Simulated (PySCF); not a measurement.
C4H5Si, charge +1, singlet, geometry from GFN2-xTB (a state made from the parent by changing its charge).

The PySCF input:
```python
from pyscf import gto, scf

mol = gto.M(
    atom='''
C    -0.58722347   -1.34233071   -0.01665540
C     0.72483866   -1.11555901   -0.21402947
Si    1.00410649    0.74584399   -0.10262398
C    -0.82971314    1.03765891    0.22474809
C    -1.43890374   -0.16266385    0.22373427
H    -1.03131349   -2.32559879   -0.02655408
H     1.44215828   -1.89772711   -0.39860849
H     2.16313959    1.60676650   -0.22108212
H    -1.34834372    1.96741197    0.38902024
H    -2.49712141   -0.29530048    0.38717522
''',
    basis='pc-2',
    charge=1,
    verbose=4,
)

mf = scf.RHF(mol)
mf = mf.density_fit(auxbasis='def2-universal-jkfit')
mf.kernel()
```

Task: Estimate the Mulliken (on the basis functions themselves) charges in atom order that PySCF with DF-HF/pc-2 returns for this input.

Result: C1 0.16, C2 -0.36, Si3 1.12, C4 -0.36, C5 0.16, H6 0.07, H7 0.07, H8 0.02, H9 0.07, H10 0.07

Task: What is the computed HOMO-LUMO gap (DF-HF/pc-2)?

Result: 8.49 eV

Task: Estimate the nuclear repulsion energy that DF-HF/pc-2 returns for this input.

Result: 190.8955 Eh

Task: Give the HOMO energy at the level DF-HF/pc-2.

Result: -14.28 eV
